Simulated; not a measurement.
Results of a calculation; reference values are marked as such.
The actinium ion Ac55+, configuration [Ar] 3d10 4s2 4p4 (the NIST ground configuration).

Code: a radial shooting solver on a logarithmic mesh with Libxc functionals. Model: non-relativistic Kohn-Sham, LB94 model potential, spin-polarised, spherical densities, point nucleus; open shells are filled with parallel spins first (spin-orbit coupling, left out, can overturn this in heavy ions); relativity is left out, which matters for an element this heavy.

Energy parts (eV):
part                   energy
kinetic             582192.08
electron-nucleus  -1261080.63
Hartree             105141.46
(The LB94 potential has no energy functional, so no total or exchange-correlation energy is given.)

Orbitals (lengths in bohr, moments of r in powers of bohr; r(max) is where P^2 peaks):
orbital  occ.  eigenvalue (eV)      <r^2>       <r^4>   r(max)
1s up       1        -97045.92  0.0003852   3.734e-07  0.01128
1s down     1        -97045.83  0.0003852   3.734e-07  0.01128
2s up       1        -19231.99   0.005906  0.00005818  0.06102
2s down     1        -19230.72   0.005906  0.00005818  0.06103
2p up       3        -18704.44   0.004336  0.00003607  0.04723
2p down     3        -18702.15   0.004337  0.00003607  0.04724
3s up       1        -6923.600    0.03446    0.001734   0.1639
3s down     1        -6923.353    0.03449    0.001737   0.1639
3p up       3        -6674.182    0.03137    0.001495   0.1535
3p down     3        -6673.468    0.03140    0.001498   0.1536
3d up       5        -6217.381    0.02364   0.0009405   0.1194
3d down     5        -6216.556    0.02366   0.0009419   0.1194
4s up       1        -3462.038     0.1270     0.02210   0.3352
4s down     1        -3457.022     0.1267     0.02201   0.3347
4p up       3        -3349.809     0.1238     0.02133   0.3292
4p down     1        -3345.370     0.1234     0.02122   0.3286
4d up       0        -3154.112     0.1140     0.01876   0.3101
4d down     0        -3151.380     0.1135     0.01862   0.3093
5s up       0        -2090.691     0.3404      0.1540   0.5765
5s down     0        -2087.098     0.3409      0.1544   0.5766

The highest occupied level is 4p down at -3345.4 eV. The spin density at the nucleus is -4.98 e/bohr^3 (1s -5.66, 2s 5.83, 3s 9.35, 4s -14.51). For comparison, the ionisation energy in NIST's Atomic Spectra Database is 3409 eV (theoretical). In exact Kohn-Sham theory the highest level is minus the ionisation energy, but local and semilocal functionals leave it too shallow, through self-interaction and a potential that decays too fast; potentials with the right tail come closer. Spin moment in Bohr magnetons: 2. The electron density at the nucleus is 5.094e+05 e/bohr^3.

Time and hardware: the calculation behind this took 0.15 s of wall time on one thread (processor not recorded).
